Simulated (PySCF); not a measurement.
Spectrum to structure. Theory: TDDFT CAM-B3LYP/def2-SVPD, vertical, gas phase, core orbitals frozen in the response in PySCF. Geometries: PBE0-D3(BJ)/def2-SVP, one conformer each.

| state | ν̃ (cm⁻¹) | f | main configurations (H = HOMO, L = LUMO) |
| --- | --- | --- | --- |
| S1 | 62360 | 0.0024 | H-1→L (48%), H→L (21%), H-2→L (10%) |
| S2 | 62680 | 0.012 | H→L (43%), H-1→L (20%), H→L+1 (13%) |
| S3 | 63490 | 0.0034 | H-2→L (60%) |
| S4 | 67050 | 0.014 | H-3→L (37%), H→L+2 (24%), H-2→L+1 (11%) |
| S5 | 68250 | 0.013 | H-4→L (27%), H→L+2 (13%), H→L+1 (11%) |
| S6 | 68490 | 0.0060 | H-1→L+1 (51%), H→L+1 (14%) |
| S7 | 69020 | 0.014 | H-1→L+2 (21%), H-4→L (13%), H→L+2 (11%) |
| S8 | 69390 | 0.016 | H-1→L+3 (16%), H-2→L+1 (12%), H-2→L+2 (10%) |
| S9 | 69600 | 0.032 | H-2→L+1 (21%), H→L+1 (10%) |
| S10 | 69740 | 0.032 | H-2→L+1 (14%), H-1→L+2 (12%), H-3→L (12%) |

Triplets computed (Tamm–Dancoff): 7.56, 7.59, 7.71, 8.12 eV.

Orbital energies (eV): HOMO-3 -10.03, HOMO-2 -9.54, HOMO-1 -9.42, HOMO -9.36, LUMO 1.15, LUMO+1 1.61, LUMO+2 1.67.

Task: Which candidate is it?
A. `CN(C)[SiH2]N(C)CCC#N`
B. `O[C@@H]1CCC2=CC=CC=C2C1`
C. `CCO[Si](C)(OCC)OCC`

Result: C. Its S1, at 7.73 eV, is the highest among the candidates; the nearest of the others has S1 at 5.98 eV. S1 is HOMO-1→LUMO (48%), HOMO→LUMO (21%), HOMO-2→LUMO (10%). Löwdin shares by element: HOMO oxygen 54%, carbon 12% or more (atoms not listed hold the other 34%); LUMO carbon 23% or more, silicon 11% (atoms not listed hold the other 66%). At the same level the other candidates give, for their lowest levels:
- `O[C@@H]1CCc2ccccc2C1`: 5.28 eV (f 0.008); 5.93 eV (f 0.003); 6.63 eV (f 0.193); 6.74 eV (f 0.609); 6.81 eV (f 0.240); T1 3.99 eV; HOMO -8.19, LUMO 0.61 eV
- `CN(C)[SiH2]N(C)CCC#N`: 5.98 eV (f 0.010); 6.19 eV (f 0.004); 6.54 eV (f 0.033); 6.65 eV (f 0.053); 6.89 eV (f 0.019); T1 5.85 eV; HOMO -7.95, LUMO 0.88 eV

Without π bonds the low states may be Rydberg-like; a valence basis with one diffuse set may place them up to an eV too high.

Time and hardware: 3 timed runs behind this (TDDFT CAM-B3LYP/def2-SVPD; inputs of 23 to 29 atoms) took 1.7 to 10 min of wall time each, on 1 to 2 threads of various AMD EPYC, Arm Neoverse and Intel Xeon processors. The hosts were shared with other jobs, which can slow a run.
